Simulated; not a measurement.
The praseodymium ion Pr4+, configuration [Xe] 4f1. Calculated with a radial shooting solver on a logarithmic mesh with Libxc functionals: non-relativistic Kohn-Sham, revTPSS, spin-polarised, spherical densities, point nucleus; open shells are filled with parallel spins first (spin-orbit coupling, left out, can overturn this in heavy ions); meta-GGA in the generalised Kohn-Sham scheme; relativity is left out, which matters for an element this heavy.

X-ray form factor f0, the Fourier transform of the density (f0(0) = 55):

sin(theta)/lambda (1/angstrom),f0 (electrons)
0.05,54.361
0.1,52.563
0.15,49.923
0.2,46.839
0.25,43.672
0.3,40.672
0.4,35.556
0.5,31.500
0.6,28.110
0.8,22.669
1,18.919
1.25,15.947
1.5,13.737
2,9.838

Cost: the calculation behind this took 0.24 s of wall time on one thread (processor not recorded).
